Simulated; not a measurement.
Gas-phase electronic energies from the program, PBE0-D4/def2-TZVP geometries. CCSD(T)/CBS is the MP2 limit (def2-TZVPP, def2-QZVPP) plus CCSD(T) − MP2 in def2-TZVPP, frozen cores. This one scheme is used for every species. Functionals use def2-TZVPP. B3LYP here is the variant with VWN-RPA as its local correlation; programs differ in this. For Ge outer-core shells are correlated without core-valence functions, which leaves a few kJ/mol of doubt a bond. Scalar relativity is left out up to krypton. One conformer a species, not always the lowest.

Consider the formal exchange of groups at a Ge–C bond: `[NH2][GeH2][CH]=S` + `C=O` → `[NH2][GeH2][CH]=O` + `C=S`.

Problem. Is it downhill or uphill in electronic energy at CCSD(T)/CBS, and by how much? (Estimate.)

Solution. The program gave: Uphill: ΔE = +15.3 kJ/mol.

Problem. What do these levels give: r2SCAN-D4, PBE0-D4, B3LYP-D4, ωB97M-V, B2PLYP, PBE, r2SCAN, PBE0, B3LYP, HF/def2-TZVPP, SCS-MP2/def2-TZVPP, HF/def2-QZVPP? (An estimate is asked.)

Solution. The program gave: r2SCAN-D4 10.2, PBE0-D4 11.3, B3LYP-D4 10.3, ωB97M-V 10.5, B2PLYP 11.8, PBE 7.2, r2SCAN 9.7, PBE0 9.4, B3LYP 6.9, HF/def2-TZVPP 12.5, SCS-MP2/def2-TZVPP 18.0, HF/def2-QZVPP 12.3 kJ/mol.

Largest T1 diagnostic among the species: 0.016.

The D4 term adds +3.4 kJ/mol with B3LYP and +1.9 kJ/mol with PBE0; it sums over pairs of atoms, weighted by their polarisabilities, and B3LYP, whose exchange is more repulsive, gets the larger term.

Wall-clock times of runs on species here (4 to 9 atoms): PBE0-D4/def2-TZVPP single point (4 runs), 0.35 to 2.3 s each; CCSD(T)/def2-TZVPP single point (4 runs), 1 s to 1.8 min each. They ran on 2 to 4 threads of Arm Neoverse V1 or Arm Neoverse V2 (where recorded). Some hosts were shared with other jobs. The program was a development build.
